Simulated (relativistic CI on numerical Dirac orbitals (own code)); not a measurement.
Cm2+: 5f valence photoemission

Computed with this model: Dirac-Coulomb-Breit CI, orbitals from a KLI potential per configuration, a model potential for QED, valence Slater integrals scaled by 0.7, multiplet model of photoemission in the sudden approximation; configurations [Rn] 5f8 → [Rn] 5f7; 80 K; Lorentzian 0.14 eV and Gaussian 0.3 eV FWHM. Energies are those of the free ion, without screening or charge transfer. The energies are binding energies and can lie tens of eV above those of solids. S is read from ⟨S²⟩ = S(S + 1).

free ion: ground-state S = 2.70, centroid 20.90 eV. Peaks (eV, height): 18.3 (58), 20.1 (25), 21.0 (100), 21.9 (47), 22.2 (45), 23.1 (11).

Strongest unbroadened transitions for free ion:

| Energy (eV) | Relative strength |
| --- | --- |
| 18.29 | 97.7 |
| 20.04 | 39.3 |
| 20.49 | 15.1 |
| 20.59 | 8.2 |
| 20.72 | 16.9 |
| 20.91 | 100.0 |
| 20.99 | 11.8 |
| 21.10 | 19.4 |
| 21.15 | 46.0 |
| 21.18 | 33.7 |
| 21.41 | 8.5 |
| 21.83 | 59.1 |
| 21.90 | 7.8 |
| 21.92 | 2.8 |
| 22.25 | 61.2 |
| 22.59 | 15.1 |
| 22.68 | 15.8 |
| 23.15 | 14.0 |
